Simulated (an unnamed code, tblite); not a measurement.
Cost and result up the ladder for cis-[Cr(CN)2(en)2]+ (C₆H₁₆CrN₆⁺) (29 atoms). The state is a quartet with charge 1. Geometry: r2SCAN-D4/def2-SVP.

```xyz
29

Cr    0.448   -0.406    0.163
C     2.439   -0.255    0.206
N     3.586   -0.027    0.142
C     0.370   -2.291    0.819
N     0.160   -3.370    1.226
N     0.499    1.515   -0.837
C     0.986    1.264   -2.222
C     0.301    0.025   -2.764
N     0.531   -1.088   -1.815
H    -0.386    2.031   -0.870
H     1.164    2.130   -0.357
H     0.812    2.131   -2.880
H     2.074    1.099   -2.158
H    -0.789    0.186   -2.844
H     0.668   -0.213   -3.776
H     1.489   -1.447   -1.899
H    -0.077   -1.890   -2.005
N     0.344    0.295    2.134
C    -1.048    0.653    2.492
C    -1.979   -0.364    1.859
N    -1.706   -0.421    0.396
H     0.667   -0.508    2.686
H     1.003    1.051    2.343
H    -1.196    0.692    3.583
H    -1.252    1.664    2.099
H    -1.778   -1.368    2.266
H    -3.033   -0.118    2.070
H    -2.217    0.329   -0.080
H    -2.082   -1.298    0.022
```

The unnamed code on 2 threads of AMD EPYC 7R13 on a shared host and a share (18 GiB) of an NVIDIA H100 80GB HBM3; xTB runs through tblite. Times are rough, summed over both states, and most runs start from the orbitals of an earlier one. No level here is sound enough to serve as a yardstick. The other state is a triplet, and no other spin of it was run.

The xTB rows come from tblite. Single mean-field runs in def2-TZVP are fitted with def2-universal-jkfit.

Raw xTB energies of ions are shifted by several eV, and xTB has no spin-polarisation term.

```json
{"level": "GFN2-xTB", "functions": "73", "wall time": "–", "vertical IE (eV)": "15.50", "remarks": "–"}
{"level": "GFN1-xTB", "functions": "89", "wall time": "–", "vertical IE (eV)": "17.21", "remarks": "–"}
{"level": "revPBE-D4/def2-TZVP (with forces)", "functions": "513", "wall time": "29 s", "vertical IE (eV)": "12.32", "remarks": "spin-contaminated (⟨S²⟩ 2.15) (+2 triplet)"}
{"level": "CAM-B3LYP-D4/def2-TZVP", "functions": "513", "wall time": "30 s", "vertical IE (eV)": "13.51", "remarks": "spin-contaminated (⟨S²⟩ 2.12) (+2 triplet)"}
{"level": "r2SCAN-D4/def2-TZVP", "functions": "513", "wall time": "30 s", "vertical IE (eV)": "12.67", "remarks": "spin-contaminated (⟨S²⟩ 2.22) (+2 triplet)"}
{"level": "PBE-D4/def2-TZVP (with forces)", "functions": "513", "wall time": "31 s", "vertical IE (eV)": "12.30", "remarks": "spin-contaminated (⟨S²⟩ 2.14) (+2 triplet)"}
{"level": "BHLYP-D4/def2-TZVP", "functions": "513", "wall time": "33 s", "vertical IE (eV)": "13.98", "remarks": "–"}
{"level": "PBE0-D4/def2-TZVP", "functions": "513", "wall time": "38 s", "vertical IE (eV)": "13.18", "remarks": "spin-contaminated (⟨S²⟩ 2.22) (+2 triplet)"}
```
